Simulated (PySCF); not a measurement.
Species: BrF2HP (charge +1).
SMILES: `F[PH+](F)Br`

Computed, not measured: PBE0-D3(BJ)/def2-SVP geometry optimisation, gas phase (PySCF 2.14.0).

Masses are those of the commonest isotopes; rigid-rotor values at the optimised geometry. 

(1) Give the principal moments of inertia and the rotational constants in MHz.

(2) What kind of rotor is it?

(3) What does the inertial defect say?

(4) Give the other two planar moments, Paa and Pbb, and the rms extents of the mass along the axes.

(5) Give the coordinates in the principal-axis frame, origin at the centre of mass.

(6) Predict some low-J microwave lines.

(7) Estimate the classical rotational partition function at 25 K, 200 K and 500 K.

Results:

(1) Ia = 67.03, Ib = 233.69, Ic = 280.77 u·Å²; 505379 MHz·u·Å²/I gives A = 7539, B = 2163, C = 1800 MHz.

(2) An asymmetric top. Ray's parameter κ = (2B − A − C)/(A − C) = -0.874; −1 is the prolate and +1 the oblate limit.

(3) Not planar: Δ = Ic − Ia − Ib = -19.95 u·Å². For a rigid frame Δ = −2 Σ m c², so Σ m c² = 9.97 u·Å² lies off the ab plane: 3.03 from hydrogen and 6.94 from heavier atoms. The atom farthest from that plane is 1.73 Å away.

(4) Paa = Σ m a² = (Ib + Ic − Ia)/2 = 223.72 and Pbb = Σ m b² = (Ia + Ic − Ib)/2 = 57.06 u·Å². With the mass M = 148.90 u, the rms extents √(P/M) along a, b and c are 1.23, 0.62, 0.26 Å.

(5) The sense of each axis is arbitrary; atoms in the order of the calculation.
```
atom  mass (u)   a (Å)   b (Å)   c (Å)
  F1    18.998  -1.586  -1.225   0.264
  P2    30.974  -0.903   0.000  -0.367
  F3    18.998  -1.585   1.226   0.264
 Br4    78.918   1.134   0.000   0.039
  H5     1.008  -1.226   0.000  -1.734
```

(6) The dipole components (about the centre of mass, as the species is charged) are |μa| = 1.40 D, |μb| = 0.00 D, |μc| = 2.58 D; the mirror of this Cs structure is the ac plane, so μb vanishes by symmetry and there are no b-type lines. The squared components, which scale the intensities, stand as 0.29 : 1.00 (a : c). Some of the stronger lines:

| type | branch | J(Ka,Kc) | MHz | lower level (cm⁻¹) |
| --- | --- | --- | --- | --- |
| a | Q | 2(1,1) ← 2(1,2) | 1088 | 0.564 |
| a | R | 1(0,1) ← 0(0,0) | 3963 | 0.000 |
| c | Q | 4(1,4) ← 4(0,4) | 3963 | 1.313 |
| a | R | 2(0,2) ← 1(0,1) | 7907 | 0.132 |
| c | R | 1(1,0) ← 0(0,0) | 9702 | 0.000 |
| a | R | 3(1,3) ← 2(1,2) | 11333 | 0.564 |
| a | R | 4(1,4) ← 3(1,3) | 15091 | 0.942 |
| a | R | 4(2,3) ← 3(2,2) | 15836 | 1.535 |
| a | R | 4(1,3) ← 3(1,2) | 16538 | 1.014 |
| a | R | 5(3,3) ← 4(3,2) | 19868 | 2.992 |
| c | R | 2(2,0) ← 1(1,0) | 24436 | 0.324 |
| c | Q | 3(3,1) ← 3(2,1) | 27713 | 1.538 |
| c | R | 4(2,2) ← 3(1,2) | 31697 | 1.014 |
| c | R | 5(2,3) ← 4(1,3) | 35275 | 1.566 |
| c | R | 5(2,4) ← 4(1,4) | 38292 | 1.445 |
| c | Q | 4(4,1) ← 4(3,1) | 38872 | 2.992 |
| c | R | 4(3,1) ← 3(2,1) | 43601 | 1.538 |
| c | R | 4(4,0) ← 3(3,0) | 54760 | 2.462 |
| c | R | 5(4,1) ← 4(3,1) | 58725 | 2.992 |
| c | R | 5(5,0) ← 4(4,0) | 69839 | 4.289 |

(7) Point group Cs, symmetry number σ = 1; q = (√π/σ)·√((kT/h)³/(ABC)), k/h = 20836.6 MHz/K: 3890 at 25 K, 88000 at 200 K, 348000 at 500 K.

Not checked by PBE0-D3(BJ)/def2-SVP frequencies. Zero-point vibration and centrifugal distortion are left out. Quadrupole hyperfine structure (79Br) is left out.

Cost: the PBE0-D3(BJ)/def2-SVP geometry optimisation behind this (5 atoms in its input) took 5.2 s of wall time on one thread of AMD EPYC 9R45, with a peak memory of 0.45 GiB. The host was shared with other jobs, which can slow a run.
